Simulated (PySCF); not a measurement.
All values below come from PBE-D3(BJ)/def2-TZVPD // PBE0-D3(BJ)/def2-TZVPD in PySCF. Isolated molecules, 0 K electronic values unless said otherwise. 

Reference species (SMILES): `[SiH3][B-]B` (charge -1, multiplicity 3).

| Item | Value |
|---|---|
| highest occupied spin orbital | 1.27 eV |

Changed species: `C=C[B-][SiH3]` (X = vinyl, multiplicity 3; the reference has X = boryl, multiplicity 3).

Q: Give the shifts of the highest occupied spin orbital.

A: the highest occupied spin orbital drops by 0.12 eV, to 1.15 eV. In both anions this level lies above zero, as is common for anions with PBE: it is unbound at this level of theory and held only by the finite basis, so the values and the small shift depend on the basis and are not electron detachment energies.
